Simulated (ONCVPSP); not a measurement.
## PBEsol ONCV dataset for caesium (Cs), scalar-relativistic all-electron reference.

```
Element                 : Cs
Generator               : ONCVPSP 4.0.1
Type                    : optimised norm-conserving Vanderbilt (ONCV)
Functional              : PBEsol
Relativity              : scalar-relativistic
Frozen core             : [Xe]
Valence charge          : 1
Reference configuration : 6s1
Partial waves           : 6s: rc 4.00 bohr, ncon 4, nbas 9, qcut 2.1 1/bohr, 2 projectors, debl 3.2 Ha; p scattering state at 0.3 Ha: rc 3.65 bohr, ncon 4, nbas 7, qcut 1.9 1/bohr, 3 projectors, debl 1.8 Ha; d scattering state at 0.08 Ha: rc 3.90 bohr, ncon 3, nbas 7, qcut 2.7 1/bohr, 2 projectors, debl 1.6 Ha
Local potential         : polynomial inside 2.40 bohr (lpopt 5, dvloc0 0 Ha)
Core correction         : Teter function, fcfact 2.5, rcfact 1.75
```

All-electron outer shells of the reference configuration (PBEsol, scalar-relativistic, ld1.x):

```csv
shell,level (eV),outermost node (bohr),outermost maximum (bohr)
6s,-2.08,2.11,4.80
```

(1) Is a potential produced?

Answers

(1) No. ONCVPSP 4.0.1 stopped with "ERROR pspot: first pseudo wave function has node, program will stop": the optimised pseudo-wave of the first projector has a node, so the radial equation cannot be inverted for a potential. It happened in the s channel.

Timing: the ONCVPSP run behind this lasted 0.75 s of wall time on one thread (processor not recorded).
